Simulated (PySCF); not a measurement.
15N chemical shifts

- structure optimised with GFN2-xTB
- PBE0/pcSseg-1 with gauge-including orbitals
- code: PySCF 2.14
- no relativistic terms, single conformer, isolated molecule, fast rotation and ring inversion assumed for equivalent nuclei

Shieldings were converted by a linear fit to measured shifts: 15N: δ = -148.07 − 0.921σ (rms 6.3 ppm, 71 shifts vs CH3NO2, solution or neat liquid). A few per cent of atoms miss by over 2 rms, more outside the fitted compound classes.

Q: Give the 15N shifts of `CC(C)N(C)C`, `CC[C@@H](C)CN`, `CN([SiH2]P)C(C)(C)C`, `C=C[Si@@H](NC=O)C(C)C`, `CC(=O)c1cn(C)nc1C`, `N#C[C@@]1(F)C(F)=C1Cl`.

A: 
| compound | environment | δ (ppm) |
| --- | --- | --- |
| CC(C)N(C)C | amine nitrogen | -354.3 |
| CC[C@@H](C)CN | amine nitrogen | -360.5 |
| CN([SiH2]P)C(C)(C)C | nitrogen bonded to 2 C, Si | -366.7 |
| C=C[Si@@H](NC=O)C(C)C | amide-type nitrogen | -277.1 |
| [CH3:1][C:2](=[O:3])[c:4]1[cH:5][n:6]([CH3:7])[n:8][c:9]1[CH3:10] | N8: pyridine-type nitrogen of an azole | -76.1 |
| [CH3:1][C:2](=[O:3])[c:4]1[cH:5][n:6]([CH3:7])[n:8][c:9]1[CH3:10] | N6: pyrrole-type ring nitrogen | -191.2 |
| N#C[C@@]1(F)C(F)=C1Cl | nitrile nitrogen | -106.5 |

Q: Order these by 15N shift, lowest first.
A. CCCP(C)(C)=N[SiH3]
B. C#CC#N
C. CC(=O)N(C)[SiH2]C1CC1

A: A (-359.8 ppm, nitrogen bonded to P, Si), C (-272.4 ppm, amide-type nitrogen), B (-113.9 ppm, nitrile nitrogen).

Timing: 9 timed runs behind this (PBE0/pcSseg-1 NMR shielding; inputs of 5 to 24 atoms) needed 4.9 s to 2.3 min of wall time each (median 56 s), on one thread of various AMD EPYC and Arm Neoverse processors (where recorded). Some hosts were shared, so the times are rough.
